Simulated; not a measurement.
Pa2+, configuration [Rn] 5f2 6d1. Calculated with a radial shooting solver on a logarithmic mesh with Libxc functionals: Dirac Kohn-Sham, PBE, spin-unpolarised, spherical densities, point nucleus; open shells fill j = l - 1/2 first.

Radial electron density D(r) = 4 pi r^2 rho(r):

```
   r/bohr * D(r) (the largest magnitude, 175, reaches the edge; | marks zero)
 0.001665 |            *
 0.001954 |               *
 0.002275 |                  *
  0.00267 |                     *
 0.003133 |                         *
 0.003647 |                            *
  0.00428 |                                *
 0.005023 |                                    *
 0.005847 |                                       *
 0.006862 |                                         *
 0.008052 |                                           *
  0.00945 |                                           *
    0.011 |                                          *
  0.01291 |                                         *
  0.01515 |                                       *
  0.01764 |                                      *
   0.0207 |                                      *
  0.02429 |                                         *
  0.02827 |                                             *
  0.03318 |                                                  *
  0.03894 |                                                      *
  0.04569 |                                                      *
   0.0532 |                                                   *
  0.06243 |                                              *
  0.07326 |                                            *
  0.08528 |                                             *
   0.1001 |                                                 *
   0.1174 |                                                     *
   0.1367 |                                                  *
   0.1604 |                                          *
   0.1883 |                                  *
    0.221 |                                *
   0.2572 |                                   *
   0.3019 |                                     *
   0.3542 |                                 *
   0.4124 |                        *
   0.4839 |                *
   0.5679 |            *
   0.6611 |           *
   0.7759 |          *
   0.9105 |       *
    1.068 |     *
    1.244 |   *
     1.46 |  *
    1.713 |  *
    1.994 | *
     2.34 |*
    2.746 |*
    3.197 *
    3.752 *
    4.403 *
    5.167 *
    6.015 *
    7.058 *
    8.283 *
```

D(r) has 4 maxima, at r = 0.00901, 0.0429, 0.119, 0.297 bohr, and minima at 0.0184, 0.0756, 0.212 bohr, inside which lie 2.07, 10.94, 30.16 electrons.

Time and hardware: the run behind this took 0.34 s on one thread (processor not recorded).
